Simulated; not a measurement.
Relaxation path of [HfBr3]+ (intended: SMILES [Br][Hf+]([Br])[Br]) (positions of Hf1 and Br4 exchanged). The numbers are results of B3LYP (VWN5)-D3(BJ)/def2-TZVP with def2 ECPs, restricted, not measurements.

SMILES: [Br][Hf+]([Br])[Br]
```xyz
4

Hf     1.8680    -0.6940     1.0819
Br    -1.5960    -1.5349    -0.5164
Br     0.0744     1.9518    -1.1639
Br    -0.3464     0.2772     0.5983
```
Charge +1, spin multiplicity 1.

Energy above the end point at the optimiser's evaluations (trial steps that it rejected included):

```
evaluation  kcal/mol
----------  --------
1             226.28
3             208.34
4             198.93
6             175.74
8             149.03
9             120.36
11             51.84
12             32.97
14             10.07
16              0.23
17              0.00
19              0.00
```

Distances along the way (Å):

| evaluation | Hf1–Br2 | Hf1–Br3 | Hf1–Br4 |
|---|---|---|---|
| 1 | 3.91 | 3.91 | 2.47 |
| 4 | 3.79 | 3.79 | 2.47 |
| 8 | 2.91 | 2.88 | 2.51 |
| 11 | 2.43 | 2.45 | 2.45 |
| 15 | 2.46 | 2.45 | 2.40 |
| 19 | 2.42 | 2.42 | 2.42 |

Outcome: the intended bonds are there; minimum (C3v). The energy falls as Hf moves back to the centre and the two stretched Hf–Br distances shorten from 3.91 to 2.42 Å. Spin–orbit coupling is left out, which matters for heavy atoms.
